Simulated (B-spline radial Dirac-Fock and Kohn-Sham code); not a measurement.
In the model described below, an N3 (4p3/2) vacancy in the Cm⁺ ion, [Rn] 5f6 6d1 7s2 (not the ground configuration), lives for 0.071 fs, which corresponds to a natural width of 9.31 eV. Out of 1000 such holes, about 0.88 decay by emitting a photon, 931 by a Coster-Kronig transition that moves the hole within the N shell, and the rest by ordinary Auger emission. The strongest X-ray line is N3-O1 at 824.2 eV, with 36 % of the radiative rate. The strongest electron group is N3-N5O5 near 181 eV, with 16 % of the non-radiative rate. The Coster-Kronig yields by final subshell (the deeper hole where both stay in the shell) are N4 0.127, N5 0.553, N6 0.098, N7 0.153. Independent-particle models tend to overestimate Coster-Kronig rates.

Input file task.json (cfg lists n, l and occupation; rrms is the nuclear radius in fm):

```json
{"items": [{
  "Z": 96,
  "q": 1,
  "cfg": [[1, 0, 2], [2, 0, 2], [2, 1, 6], [3, 0, 2], [3, 1, 6], [3, 2, 10], [4, 0, 2], [4, 1, 6], [4, 2, 10], [4, 3, 14], [5, 0, 2], [5, 1, 6], [5, 2, 10], [5, 3, 6], [6, 0, 2], [6, 1, 6], [6, 2, 1], [7, 0, 2]],
  "A": 247,
  "rrms": 5.8153,
  "do": ["binding", "quiet", "decay"],
  "holes": ["K", "L1", "L2", "L3", "M1", "M2", "M3", "M4", "M5", "N1", "N2", "N3", "N4", "N5", "N6", "N7"]
}]}
```

Command: `python xray_run.py task.json out`

Level of theory: independent-particle radiative and Coulomb Auger rates from relativistic LDA hole-state orbitals, with Dirac-Fock energies; a radial B-spline solver.

Values without a named source are computed, but for edge energies of neutral atoms, which are taken from tables.
